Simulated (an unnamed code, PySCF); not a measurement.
Pulling on the C2–H3 bond in CH4MgO (SMILES [CH3][Mg][OH]) (multiplicity 1 held, fragments rigid). Energies count from the point at 1.093 Å.
Geometry at that point (charge 0, multiplicity 1):
```json
[
 {"atom": "Mg", "x (Å)": "0.0124", "y (Å)": "-0.0817", "z (Å)": "0.0586"},
 {"atom": "C", "x (Å)": "-0.2428", "y (Å)": "1.5945", "z (Å)": "-1.1443"},
 {"atom": "H", "x (Å)": "-1.0267", "y (Å)": "2.2490", "z (Å)": "-0.7549"},
 {"atom": "H", "x (Å)": "-0.5240", "y (Å)": "1.3151", "z (Å)": "-2.1628"},
 {"atom": "H", "x (Å)": "0.6757", "y (Å)": "2.1836", "z (Å)": "-1.2072"},
 {"atom": "O", "x (Å)": "0.2295", "y (Å)": "-1.5076", "z (Å)": "1.0820"},
 {"atom": "H", "x (Å)": "0.3461", "y (Å)": "-2.2730", "z (Å)": "1.6312"}
]
```

R- and RO- levels are restricted; in cc, def2 and unpolarised 6-31G sets they are followed outwards from rest. Unrestricted levels (U-) break spin symmetry where that is lower. Curves can end on different states.

Cores are frozen in the correlated methods. Rows in 6-31G* carry no dispersion term and start afresh at each structure (6-31G* with six Cartesian d functions).

Programs: unnamed code; PySCF for 6-31G* rows. Values without a source in brackets are computed.

```json
[
 {"level": "R-HF/6-31G*", "energy at R = 3.497 Å (kJ/mol)": "752.6"},
 {"level": "R-HF/def2-TZVPP", "energy at R = 3.497 Å (kJ/mol)": "713.4"},
 {"level": "R-PBE/def2-TZVPP", "energy at R = 3.497 Å (kJ/mol)": "564.9"},
 {"level": "U-PBE/def2-TZVPP", "energy at R = 3.497 Å (kJ/mol)": "462.3"},
 {"level": "R-wB97X-V/def2-TZVPP", "energy at R = 3.497 Å (kJ/mol)": "(withheld)"},
 {"level": "U-wB97X-V/def2-TZVPP", "energy at R = 3.497 Å (kJ/mol)": "471.1"},
 {"level": "R-SCS-MP2/def2-TZVPP", "energy at R = 3.497 Å (kJ/mol)": "(withheld)"},
 {"level": "U-CCSD/def2-TZVPP", "energy at R = 3.497 Å (kJ/mol)": "461.4"},
 {"level": "R-CCSD(T)/def2-TZVPP", "energy at R = 3.497 Å (kJ/mol)": "392.7"}
]
```

This far out restricted coupled cluster breaks down: the R-CCSD(T) value of 392.7 kJ/mol, well below U-CCSD's 461.4, reflects a failure of the method and is not the bond's true energy.

### Question
Fill in the missing entries.

### Answer

- R-wB97X-V/def2-TZVPP, energy at R = 3.497 Å (kJ/mol): 686.5
- R-SCS-MP2/def2-TZVPP, energy at R = 3.497 Å (kJ/mol): 615.8

Doubts at one or more of the structures used: a restricted determinant that unrestricted orbitals would lower (R-HF/6-31G*, R-HF/def2-TZVPP, R-PBE/def2-TZVPP, R-wB97X-V/def2-TZVPP, R-SCS-MP2/def2-TZVPP, R-CCSD(T)/def2-TZVPP); a spin-contaminated determinant (U-PBE/def2-TZVPP, U-wB97X-V/def2-TZVPP, U-CCSD/def2-TZVPP); other coupled-cluster roots lie near (R-CCSD(T)/def2-TZVPP); T1 above 0.05 (R-CCSD(T)/def2-TZVPP).
